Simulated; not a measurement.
Reaction (substitution at a C–C bond): `C[Te]C(C)=N` + `NB(N)O` → `COB(N)N` + `C[Te]C=N`

Isolated molecules relaxed with PBE0-D4/def2-TZVP; ΔE leaves out vibrations. CCSD(T)/CBS is the MP2 limit (def2-TZVPP, def2-QZVPP) plus CCSD(T) − MP2 in def2-TZVPP, frozen cores. Elements past krypton have def2 core potentials. For Te outer-core shells are correlated without core-valence functions, which leaves a few kJ/mol of doubt a bond. Each species was taken in one conformer, which may not be the lowest.

`C[Te]C(C)=N`:

Cartesian coordinates in Å:
```
C -1.096 1.352 1.132
Te -0.942 1.166 -0.993
C 0.401 -0.503 -1.104
C 0.879 -1.069 0.192
N 0.780 -0.993 -2.201
H -1.766 2.192 1.312
H -0.121 1.568 1.564
H -1.523 0.449 1.561
H 0.040 -1.418 0.798
H 1.411 -0.313 0.774
H 1.549 -1.904 -0.016
H 0.390 -0.528 -3.019
```

`NB(N)O`:

```xyz
9

N    -0.356    0.595   -1.044
B    -0.100   -0.022    0.212
N     1.072   -0.781    0.445
O    -0.981    0.085    1.273
H    -1.177    1.137   -1.240
H     0.271    0.529   -1.824
H     1.241   -1.211    1.335
H     1.789   -0.939   -0.236
H    -1.759    0.606    1.077
```

`COB(N)N`:

Cartesian coordinates in Å:
```
C 0.853 1.384 -0.811
O 0.015 1.018 0.248
B -0.367 -0.297 0.427
N 0.067 -1.327 -0.448
N -1.215 -0.554 1.532
H 1.023 2.460 -0.755
H 1.828 0.882 -0.754
H 0.401 1.161 -1.786
H -0.198 -2.288 -0.336
H 0.668 -1.167 -1.234
H -1.509 0.187 2.140
H -1.567 -1.459 1.777
```

`C[Te]C=N`:

Z-matrix (Å, degrees):
```
C
Te 1 2.137
H 1 1.089 2 106.8
H 1 1.088 2 110.1 3 -118.6
H 1 1.088 2 110.1 3 118.6
C 2 2.101 1 93.9 3 179.9
N 6 1.258 2 121.4 1 180.0
H 6 1.099 2 113.1 1 -0.0
H 7 1.020 6 111.6 2 180.0
```

```csv
species,HF/def2-TZVPP energy (Eh)
`C[Te]C(C)=N`,-439.16889
`NB(N)O`,-211.59767
`COB(N)N`,-250.62935
`C[Te]C=N`,-400.11251
```

Question: Work out ΔE.

Answer: ΔE = (-250.62935) + (-400.11251) − (-439.16889) − (-211.59767) = 0.02470 Eh = +64.8 kJ/mol. CCSD(T)/CBS gives +83.2 kJ/mol.

Largest T1 diagnostic among the species: 0.012.

In def2-TZVPP, CCSD(T) changes the Hartree–Fock value by +14.6 kJ/mol (the triples alone add +2.7 kJ/mol) and MP2 changes it by +23.7 kJ/mol. The D4 term adds +4.6 kJ/mol with B3LYP and +2.4 kJ/mol with PBE0; it sums over pairs of atoms, weighted by their polarisabilities, and B3LYP, whose exchange is more repulsive, gets the larger term.

B3LYP here is the variant with VWN-RPA as its local correlation; programs differ in this.

Wall-clock times of runs on species here (9 to 12 atoms): PBE0-D4/def2-TZVPP single point (4 runs), 1.6 to 19 s each; MP2/def2-QZVPP single point (4 runs), 11 s to 2.2 min each; PBE0-D4/def2-TZVP relaxation (4 runs), 20 s to 2.2 min each; PBE0-D4/def2-TZVP vibrational analysis (2 runs), 1.8 min each; CCSD(T)/def2-TZVPP single point (4 runs), 74 s to 16 min each. They ran on 2 to 4 threads of AMD EPYC or Arm Neoverse V2 (where recorded). Some hosts were shared, so the times are rough. The program was a development build.
